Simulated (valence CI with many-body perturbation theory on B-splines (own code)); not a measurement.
Values are calculated unless marked as measured or tabulated.
## Sensitivity of CI+MBPT for Sg LXVII

Method: valence CI with perturbative core correlation (CI+MBPT): four valence electrons over a frozen Dirac-Fock core [Kr], radial functions for each j: 6 s, 6 p, 5 d, 5 f, 1 g, with the one-electron correlation potential Σ1 (screened to all orders), the two-electron term Σ2, the three-electron term Σ3, Breit, model QED; selected single and double excitations, second order for the rest, scaled by the run's own slope (own B-spline code, finite nucleus).

No measured spectrum was set against this ion. As an estimate, large intervals hold to a few tenths of a per cent, small ones and those within an open d or f shell to about a per cent. The list stops below the first excitations out of the core. Only levels of the ground parity were solved; by the run's estimate the other parity begins above the list, which can be wrong where configurations are misplaced.

The reference run has the lowest level (4d3/2^4) J=0 and an ionisation energy of 4753.65 eV. Its largest variational space holds 7427 state functions.

Levels are named by their leading jj configuration (3d3/2^4 stands for four electrons in 3d with j = 3/2), which in mixed levels can hold well under half, so a name can repeat and another be missing.

Changed runs:
A. correlating orbitals by l 3 3 3 3 1 → 2 3 1 4 2
B. selection threshold (hartree) 2e-08 → 2e-07
C. correlating orbitals by l 3 3 3 3 1 → 4 4 3 0 0; shift of the energy in Σ1 (hartree) 0 → -40.833
D. box radius (bohr) 2.2288 → 0.21 (bad on purpose)

Excitation energies of the reference run in cm⁻¹, and shifts in cm⁻¹:

```csv
Level,Reference,A,B,C
(4d3/2^3 4d5/2) J=1,920481,-25,-0.3,-39120
(4d3/2^3 4d5/2) J=4,986391,-75,-0.4,-38573
(4d3/2^3 4d5/2) J=2,1007180,-61,-0.5,-38312
(4d3/2^3 4d5/2) J=3,1021660,-67,-0.5,-38238
Ionisation energy (eV),4753.65,-0.0056,0,-3.54
```

Run D: It gave no result. The program said: "cannot reshape array of size 0 into shape (0,newaxis)".

Run times: 4 of the runs behind this needed 26 to 31 s of wall time each, on one thread of Arm Neoverse V2. The hosts were shared with other jobs, which can slow a run.
